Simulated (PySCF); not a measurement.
Mean harmonic wavenumber (cm⁻¹) of eight silicon and germanium compounds: PBE-D3(BJ) beside PBE0-D3(BJ), computed with PySCF for isolated molecules in the bases named; differences from unrounded values. The eight are the first of their class met in an unordered collection, after screening for sound electronic states; none was chosen by its value. Each level has its own optimised geometry.

| molecule | basis | PBE0-D3(BJ) | PBE-D3(BJ) | difference |
|---|---|---|---|---|
| Ge(H)2(OEt)(NH2) (C2H9GeNO), SMILES CC[O][GeH2][NH2] | def2-SVP | 1368 | 1321 | -47 |
| C2H8N2OSi, SMILES C/C=N\[Si@H](N)O | def2-SVP | 1318 | 1278 | -40 |
| Si(H)(F)(vinyl)2 (C4H7FSi), SMILES C=C[SiH](F)C=C | def2-SVP | 1293 | 1250 | -43 |
| Si(H)(Cl)(OH)(OEt) (C₂H₇ClO₂Si), SMILES CCO[SiH](O)Cl | def2-SVP | 1283 | 1239 | -44 |
| C3H4Cl2Ge, SMILES ClC1=[CH][Ge@H]([Cl])[CH2]1 | def2-SVP | 1089 | 1046 | -42 |
| Ge(H)(Cl)2(vinyl) (C2H4Cl2Ge), SMILES C=[CH][GeH]([Cl])[Cl] | def2-SVP | 1118 | 1077 | -41 |
| C3H5FOSi, SMILES C#C[Si@H](O)CF | def2-SVP | 1179 | 1135 | -44 |
| C₃H₈FNSi, SMILES CC/N=C/[SiH2]F | def2-SVP | 1309 | 1263 | -46 |

PBE-D3(BJ) lies below PBE0-D3(BJ) in 8 and above it in 0 of the eight; the mean signed difference is -43 and the largest -47 cm⁻¹.
